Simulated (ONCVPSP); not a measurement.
Plane-wave convergence, ONCV potential for technetium (Tc)

technetium, optimised norm-conserving Vanderbilt (ONCV), made with ONCVPSP 4.0.1 (LDA (Perdew-Zunger), scalar-relativistic). Core [Ar] 3d10, reference 4s2 4p6 4d5 (charge +2). Waves: 4s: rc 1.50 bohr, ncon 4, nbas 8, qcut 10 1/bohr, 1 projector; 4p: rc 1.30 bohr, ncon 3, nbas 7, qcut 7.2 1/bohr, 2 projectors, debl 1.5 Ha; 4d: rc 1.40 bohr, ncon 4, nbas 8, qcut 7.8 1/bohr, 2 projectors, debl 2.4 Ha. Local part: polynomial inside 1.30 bohr (lpopt 5, dvloc0 3 Ha). Core correction: Teter function fitted to the true core (icmod 2), fcfact 0.25.

In the p channel the program set the typed energies aside and used -2.269, 0.250 Ha.

Problem. For each optimised wave give the share of its norm inside rc, the residual kinetic energy above qcut (Ha) and the cutoffs (Ha) for errors of 10, 1, 0.1 and 0.01 mHa per electron.

Solution.

| wave | norm inside rc | residual KE | 10 mHa | 1 mHa | 0.1 mHa | 0.01 mHa |
| --- | --- | --- | --- | --- | --- | --- |
| 4s | 0.888 | 3.8e-08 | 23.4 | 30.0 | 35.5 | 40.1 |
| 4p | 0.667 | 3.6e-04 | 10.0 | 22.2 | 78.7 | 140.9 |
| p projector 2 | 0.036 | 1.1e-04 | 8.3 | 14.2 | 26.4 | 62.3 |
| 4d | 0.431 | 4.6e-05 | 17.8 | 23.6 | 28.7 | 62.9 |
| d projector 2 | 0.067 | 8.3e-05 | 17.4 | 24.0 | 29.9 | 52.4 |

The occupied waves need 30 Ha and 79 Ha for 1 and 0.1 mHa.

Timing: the ONCVPSP run behind this took 4 s of wall time on one thread (processor not recorded).
